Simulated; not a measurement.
Results of a calculation; reference values are marked as such.
Isoelectronic series with 19 electrons, each ion in its NIST ground configuration. Level of theory: Dirac Kohn-Sham, BLYP, spin-unpolarised, spherical densities, point nucleus; open shells are shared between the two j in proportion to 2j + 1 (a radial shooting solver on a logarithmic mesh with Libxc functionals). Total energies (hartree) and orbital eigenvalues (eV) (* marks an orbital that is empty in some or all of the ions):

| ion | configuration | E (hartree) | 4s1/2* | 3p3/2 | 3p1/2 |
|---|---|---|---|---|---|
| K | [Ar] 4s1 | -602.31341 | -2.2449 | -18.4810 | -18.7503 |
| Co8+ | [Ar] 3d1 | -1372.22568 | -109.5301 | -229.7759 | -232.1222 |
| Br16+ | [Ar] 3d1 | -2477.11735 | -335.8996 | -646.9440 | -656.2593 |
| Tc24+ | [Ar] 3d1 | -3926.96118 | -677.5428 | -1261.521 | -1287.432 |
| Sb32+ | [Ar] 3d1 | -5736.62030 | -1137.563 | -2074.639 | -2133.621 |
| Pr40+ | [Ar] 3d1 | -7926.1543 | -1721.097 | -3088.782 | -3206.849 |
| Ho48+ | [Ar] 3d1 | -10522.2513 | -2435.278 | -4307.321 | -4523.625 |
| Re56+ | [Ar] 3d1 | -13560.5391 | -3289.725 | -5734.424 | -6106.266 |
| Bi64+ | [Ar] 3d1 | -17089.3328 | -4297.419 | -7375.036 | -7985.163 |
| Pa72+ | [Ar] 3d1 | -21176.0009 | -5476.228 | -9234.865 | -10202.62 |
| Es80+ | [Ar] 3d1 | -25918.5720 | -6851.620 | -11320.33 | -12819.77 |
| Bh88+ | [Ar] 3d1 | -31469.0637 | -8461.987 | -13638.40 | -15930.22 |

Run times: 12 timed runs behind this needed 0.12 to 5.7 s of wall time each (median 0.12 s), on one thread of Arm Neoverse N1. The hosts were shared with other jobs, which can slow a run.
